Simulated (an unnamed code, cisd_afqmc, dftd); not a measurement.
System: SiH, charge 0, doublet. SiH (SMILES [SiH], doublet).
B3LYP-D3(BJ)/def2-TZVP minimum from the unnamed code:
```
Si
H 1 1.5295
```
Charge 0, spin multiplicity 2.

Property: enthalpy of formation at 298 K (by atomisation, with harmonic B3LYP-D3(BJ) thermal terms and the atoms' measured values of the G2/97 table; no spin-orbit terms), in kJ/mol. Open shells are spin-unrestricted; no spin-orbit coupling. Correlated methods leave the cores frozen. Rows without X2C or -DK are non-relativistic. The Monte Carlo rows (phaseless AFQMC, CISD trial, step 0.005/hartree) carry one-sigma bars that omit the constraint's bias. Outlying blocks are dropped, and bars are widened where a walk drifts. Over all cases where full CI ran beside it in this data, AFQMC minus full CI had a median of +0.1 mEh and passed +0.4 mEh in a tenth of the cases. CBS(X,Y): correlation extrapolated as X^-3, Hartree-Fock from the larger set (Q,5: extrapolated as (X+1)exp(-9√X)). A bracket is a step between two methods taken in the basis named. The functionals are non-relativistic, so their misses hold any scalar relativity. Double hybrids freeze cores in their MP2 part. 'core' is core correlation in cc-pwCVTZ (1s frozen past Ne), 'X2C' scalar relativity in cc-pVTZ-DK, both at CCSD(T). Full CI freezes restricted core orbitals, also for open shells; the composite that ends in it estimates full CI at the basis-set limit. Where a partner has so few electrons that a lower coupled-cluster level is exact, that level stands in. The determinant of HSi ([SiH], doublet) is a saddle point of the SCF energy; a lower one exists, which strains HF and MP2.

```csv
level,program,enthalpy of formation at 298 K (kJ/mol),error against the last row
B3LYP-D4/def2-TZVPD,unnamed code + dftd4,360.2,-6.8
B2PLYP-D3(BJ)/def2-TZVPD,unnamed code + dftd3,370.7,3.7
B2PLYP-D4/def2-TZVPD,unnamed code + dftd4,371.0,4.0
CCSD(T)/cc-pV(Q+d)Z,unnamed code,369.6,2.6
CCSDT(Q)/cc-pV(Q+d)Z,unnamed code,369.3,2.3
AFQMC/CISD/cc-pV(Q+d)Z,cisd_afqmc,369.1 ± 0.5,2.1
"CCSD(T)/CBS(cc-pV(Q+d)Z,cc-pV(5+d)Z) + [CCSDTQ - CCSD(T)]/cc-pV(D+d)Z + core + X2C",unnamed code,367.0,0.0
"CCSD(T)/CBS(cc-pV(Q+d)Z,cc-pV(5+d)Z) + [CCSDT(Q) - CCSD(T)]/cc-pV(5+d)Z + [FCI - CCSDT(Q)]/cc-pV(T+d)Z + core + X2C",unnamed code,367.0,0.0
```
